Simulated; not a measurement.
Molecular dynamics of BrClH4Si

The input (input.yaml):

```yaml
crystal:
  periodic: [false, false, false]
  atoms:
    - { symbol: Si, position_ang: [-0.706557, -0.153181, -0.127197] }
    - { symbol: Br, position_ang: [1.644296, -1.28071, 0.342236] }
    - { symbol: H, position_ang: [-0.97245, -1.416798, -0.894074] }
    - { symbol: H, position_ang: [-1.12998, -0.207544, 1.30402] }
    - { symbol: H, position_ang: [-1.511258, 0.875181, -0.875594] }
    - { symbol: H, position_ang: [1.734029, 0.466738, 0.28163] }
    - { symbol: Cl, position_ang: [0.941921, 1.716211, -0.030922] }
basis:
  gaussian: { orbitals: def2-SVP }
hamiltonian:
  xc: pbe
  dispersion: d4
md:
  timestep: 0.5
  n_steps: 200
  ensemble: nve
  temperature: 300.0
  initial_velocities: maxwell_boltzmann
  seed: 2721
```

Launched with:

```bash
$ dft run input.yaml --threads 2 --pin off --max-ram 3072MiB --backend cpu --events-out ev --progress --plain --runs-dir out
```

It starts at the highest image of a converged band, a first-order saddle point between two minima.

Output, in part (step lines, the closing report, with atoms numbered from 0):

```
md step     0: t =     0.00 fs  T =   300.0 K  F+E_penalty+E_count = -90476.74910528 eV  E_kin = 0.193890 eV  conserved = -90476.55521528 eV  (24 SCF iters)
md step     1: t =     0.50 fs  T =   298.2 K  F+E_penalty+E_count = -90476.74790922 eV  E_kin = 0.192702 eV  conserved = -90476.55520748 eV  (27 SCF iters)
md step     2: t =     1.00 fs  T =   292.1 K  F+E_penalty+E_count = -90476.74398849 eV  E_kin = 0.188807 eV  conserved = -90476.55518198 eV  (27 SCF iters)
md step     3: t =     1.50 fs  T =   282.5 K  F+E_penalty+E_count = -90476.73774961 eV  E_kin = 0.182607 eV  conserved = -90476.55514282 eV  (28 SCF iters)
md step     4: t =     2.00 fs  T =   270.3 K  F+E_penalty+E_count = -90476.72981100 eV  E_kin = 0.174715 eV  conserved = -90476.55509625 eV  (27 SCF iters)
md step     5: t =     2.50 fs  T =   256.6 K  F+E_penalty+E_count = -90476.72090757 eV  E_kin = 0.165858 eV  conserved = -90476.55504978 eV  (27 SCF iters)
md step     6: t =     3.00 fs  T =   242.6 K  F+E_penalty+E_count = -90476.71177351 eV  E_kin = 0.156763 eV  conserved = -90476.55501076 eV  (27 SCF iters)
md step     7: t =     3.50 fs  T =   229.1 K  F+E_penalty+E_count = -90476.70302608 eV  E_kin = 0.148041 eV  conserved = -90476.55498482 eV  (27 SCF iters)
[... lines left out ...]
Total energy: -90477.62925719 eV, -3324.9915472619 hartree
Atom 0 at    -1.387992     0.752389    -0.307746 Å, force     1.332009    -0.309970     0.055757 eV/Å
Atom 1 at     2.085000    -1.676197     0.461478 Å, force     0.299453     0.479990     0.664490 eV/Å
Atom 2 at    -1.504854     0.162637    -1.684167 Å, force     0.027989     0.334364    -0.142638 eV/Å
Atom 3 at    -1.332617    -0.515291     0.547401 Å, force     0.081087     0.617093     0.073318 eV/Å
Atom 4 at    -2.593639     1.584314     0.018760 Å, force     0.196418     0.158882     0.056020 eV/Å
Atom 5 at     2.589987    -0.836446     1.564198 Å, force    -0.332260    -0.474010    -0.687236 eV/Å
Atom 6 at     0.515779     1.870935    -0.174573 Å, force    -1.604696    -0.806348    -0.019710 eV/Å
Dipole moment:    -0.213863    -0.022617     0.158222 e Å
```

The steps, from the saved trajectory:

```tsv
time (fs)	T (K)	potential energy less start (eV)	conserved less start (meV/atom)
0.0	300	0.000	0.00
3.0	243	0.037	0.03
6.0	180	0.078	0.03
9.0	128	0.111	0.03
12.0	132	0.109	0.04
15.0	220	0.052	0.02
18.0	285	0.010	0.04
21.0	386	-0.056	0.02
24.0	481	-0.117	0.02
27.0	552	-0.162	0.04
30.0	729	-0.277	0.02
33.0	925	-0.404	0.02
36.0	1106	-0.521	0.02
39.0	1299	-0.646	-0.01
42.0	1351	-0.679	0.02
45.0	1400	-0.711	-0.01
48.0	1352	-0.680	0.02
51.0	1330	-0.666	0.03
54.0	1363	-0.687	-0.01
57.0	1351	-0.679	0.04
60.0	1459	-0.749	-0.01
63.0	1496	-0.773	0.04
66.0	1644	-0.869	-0.01
69.0	1746	-0.935	0.03
72.0	1864	-1.011	-0.02
75.0	1855	-1.005	0.01
78.0	1802	-0.971	-0.01
81.0	1641	-0.866	0.04
84.0	1561	-0.815	0.00
87.0	1494	-0.771	0.04
90.0	1546	-0.805	0.02
93.0	1623	-0.855	0.00
96.0	1644	-0.869	0.02
99.0	1680	-0.892	0.00
```

All steps were run. The conserved energy stayed within 0.057 meV per atom of its start (net change 0.029 meV per atom), so the integration is sound. The kinetic energy rose, since the run started high on the potential surface and went downhill. It ends in pieces (BrH + ClH3Si), so much of that is their flight and rotation, not heat. A run of 0.1 ps of so small a system gives no equilibrium averages. The orbitals stay closed-shell, which can raise the energy where a bond breaks towards radicals; this wasn't checked here.

Between its relaxed ends the band would form Si1–Cl7, Br2–H6 and break Si1–Br2, H6–Cl7. These pairs go: Si1–Cl7 2.49 → 2.21 Å, Br2–H6 1.75 → 1.48 Å, Si1–Br2 2.65 → 4.31 Å, H6–Cl7 1.51 → 3.83 Å. In the last frame they stand as after the step (other bonds may differ from the relaxed reactants and products). It ends as BrH + ClH3Si. Pairs count as bonded within 1.25 times the sum of covalent radii (0.12 Å more for H–H).

Last frame:

```xyz
7
Properties=species:S:1:pos:R:3
Si -1.388 0.752 -0.308
Br 2.085 -1.676 0.462
H -1.505 0.163 -1.684
H -1.333 -0.515 0.547
H -2.594 1.584 0.019
H 2.590 -0.836 1.564
Cl 0.516 1.871 -0.175
```

The run took 2.9 min on 2 threads of Intel(R) Xeon(R) Platinum 8488C (Sapphire Rapids), with other jobs on the host, peak memory 0.14 GiB.
